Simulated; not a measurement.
Harmonic frequencies (cm⁻¹) at PBE0-D4/def2-TZVP from the program: 47, 89, 147, 196, 245, 312, 494, 653, 675, 712, 769, 810, 829, 867, 888, 923, 949, 1083, 1224, 1279, 1413, 1447, 1448, 2213, 2247, 2660, 3049, 3133, 3139, 3580.

Each molecule was computed in one conformer, which needn't be the lowest.

Question: Which molecule is it?
A. `BN(C)[SiH2]Cl`
B. `C[SiH](N)BCl`
C. `C[SiH2]B(N)Cl`
D. `C[SiH2]NBCl`

Answer: D.

Wall times of runs on species here: PBE0-D4/def2-TZVP vibrational analysis (4 runs), 99 s to 3.1 min each. They ran on 4 threads of various Arm Neoverse and Intel Xeon processors. Shared hosts; development build.
